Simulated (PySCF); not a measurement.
**Pa⁵³⁺: ionisation energy**

Pa⁵³⁺ [Kr] 4d2 [4d3/2^2, M_J = 2] → Pa⁵⁴⁺ [Kr] 4d1 [4d3/2^1, M_J = 3/2], as a difference of total energies. All numbers are calculated (PySCF 2.14, the two-component X2C-1e Hamiltonian, in an uncontracted even-tempered set (16 s from 8.3 bohr⁻², ratio 2.8; 14 p from 11 bohr⁻², ratio 2.8; 9 d from 11 bohr⁻², ratio 2.8; 3 f from 39 bohr⁻², ratio 3)). Correlated levels: [Ar] 3d10 frozen; the 90 highest virtual spinors dropped. "Screened" scales the spin-orbit matrix elements by Boettger's factors to mimic the two-electron term; Breit and QED terms are absent.

```
                    method  ionisation energy (eV)
           GHF (spin-free)                  3089.2
          GMP2 (spin-free)                  3088.9
 GHF (screened spin-orbit)                  3120.5
GMP2 (screened spin-orbit)                  3120.5
```

Breit and QED terms and the two-electron picture change are absent.

The spin-free rows relax to the high-spin LS determinant and lack the spin-orbit shift.

The labels give the starting determinants; with spin-orbit coupling the two ends relaxed to ⟨J²⟩ = 6.00, ⟨L²⟩ = 10.20, ⟨S²⟩ = 1.67 and ⟨J²⟩ = 3.75, ⟨L²⟩ = 6.21, ⟨S²⟩ = 0.96.

For comparison: 3119 ± 5 eV (theoretical estimate listed by NIST; NIST Atomic Spectra Database, ionization energies).
